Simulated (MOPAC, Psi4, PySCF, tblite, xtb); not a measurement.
Dimer C4H12Ge ··· CO (SMILES C[C](C)(C)[GeH3] and [C-]#[O+]), singlet at R = 3.65 Å between the centres of mass, closest contact 2.38 Å (lowest of the rigid-body minima from ten starts at GFN2-xTB). Geometry in Å and degrees:

```
C
C 1 1.5353
H 2 1.1022 1 111.85
H 2 1.1022 3 107.85 1 -123.40
H 2 1.1053 3 107.40 4 -115.47
C 1 1.5353 2 110.10 3 58.62
H 6 1.1021 1 111.85 2 -179.82
H 6 1.1022 7 107.85 1 -123.40
H 6 1.1053 7 107.40 8 -115.47
C 1 1.5354 2 110.11 3 -179.80
H 10 1.1021 1 111.85 2 58.61
H 10 1.1022 11 107.85 1 -123.40
H 10 1.1053 11 107.40 12 -115.47
Ge 1 1.9954 2 108.83 3 -60.60
H 14 1.5462 1 110.17 2 179.44
H 14 1.5462 15 108.76 1 120.85
H 14 1.5462 15 108.76 16 118.30
C 17 2.3791 14 87.98 15 31.30
O 18 1.1249 17 105.86 14 -121.16
```

Levels of theory: GFN2-xTB (tblite); SAPT0/jun-cc-pVDZ, frozen core (Psi4); B3LYP/def2-TZVP, counterpoise-corrected (Psi4); B3LYP-D3(BJ)/def2-TZVP, counterpoise-corrected (Psi4); PBE/def2-TZVP, counterpoise-corrected (Psi4); PBE-D3(BJ)/def2-TZVP, counterpoise-corrected (Psi4); HF/aug-cc-pVDZ, counterpoise-corrected (Psi4); MP2/aug-cc-pVDZ = Psi4 with DF-MP2/aug-cc-pVDZ, frozen core, counterpoise-corrected; SCS-MP2/aug-cc-pVDZ = DF-SCS-MP2/aug-cc-pVDZ, frozen core, counterpoise-corrected run with Psi4; AM1, restricted, heats of formation (MOPAC); PM6, restricted, heats of formation (MOPAC); GFN1-xTB (xtb); RKS-B3LYP/6-31G* = restricted B3LYP/6-31G*, spherical d, no counterpoise correction (PySCF); RKS-B3LYP/3-21G = restricted B3LYP/3-21G, no counterpoise correction run with PySCF; RKS-LDA (SVWN5)/6-31G* = PySCF 2.14.0 with restricted LDA (SVWN5)/6-31G*, spherical d, no counterpoise correction.

**Question.** What interaction energy does each level give?

**Answer.** 
```csv
method,E_int / kcal/mol
GFN1-xTB,-12.13
GFN2-xTB,-6.53
RKS-LDA (SVWN5)/6-31G*,-0.88
AM1,0.93
PM6,1.64
PBE-D3(BJ)/def2-TZVP,4.94
RKS-B3LYP/3-21G,5.42
B3LYP-D3(BJ)/def2-TZVP,6.24
PBE/def2-TZVP,6.88
RKS-B3LYP/6-31G*,7.48
SAPT0/jun-cc-pVDZ,7.60
MP2/aug-cc-pVDZ,8.63
B3LYP/def2-TZVP,9.58
SCS-MP2/aug-cc-pVDZ,9.89
HF/aug-cc-pVDZ,13.63
```
